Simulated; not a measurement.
`CB(F)[SiH2]F`. The species carries charge 0 and has multiplicity 1. The structure was optimised at the PBE0-D4/def2-TZVP level. It is one conformer, not always the lowest.

```xyz
10

C    -1.332   -0.689    0.528
B    -0.551    0.378   -0.287
F    -1.220    1.286   -0.996
Si    1.485    0.502   -0.375
F     2.130   -0.662    0.531
H    -2.416   -0.559    0.496
H    -1.083   -1.689    0.149
H    -0.997   -0.695    1.571
H     1.996    0.325   -1.762
H     1.987    1.804    0.144
```

What is the dipole moment at r2SCAN/def2-TZVPP? (An estimate is asked.)

Computed: 1.03 D, with components (-0.99, -0.24, 0.15) D in this frame, pointing from negative to positive charge.

And with PBE, B3LYP, ωB97M-V? (Best estimate.)

Computed: PBE 1.04 D, B3LYP 0.98 D, ωB97M-V 0.99 D.

Give the Mulliken charges with r2SCAN, B3LYP, ωB97M-V in def2-TZVPP. (Estimate.)

The program gave:
```csv
atom,r2SCAN,B3LYP,ωB97M-V
C1,-0.23,-0.30,-0.33
B2,0.29,0.29,0.24
F3,-0.25,-0.23,-0.22
Si4,0.47,0.43,0.37
F5,-0.34,-0.34,-0.33
H6,0.08,0.11,0.12
H7,0.08,0.11,0.12
H8,0.08,0.11,0.12
H9,-0.09,-0.09,-0.05
H10,-0.09,-0.09,-0.05
```

B3LYP here is the variant with VWN-RPA as its local correlation; programs differ in this.

Wall times of runs on this molecule (10 atoms): PBE0-D4/def2-TZVPP single point, 1.8 s; wB97M-V/def2-TZVPP single point, 6 s; PBE0-D4/def2-TZVP relaxation, 74 s. They ran on 4 threads of Intel Xeon Platinum 8488C. The hosts were shared, and the program was a development build.
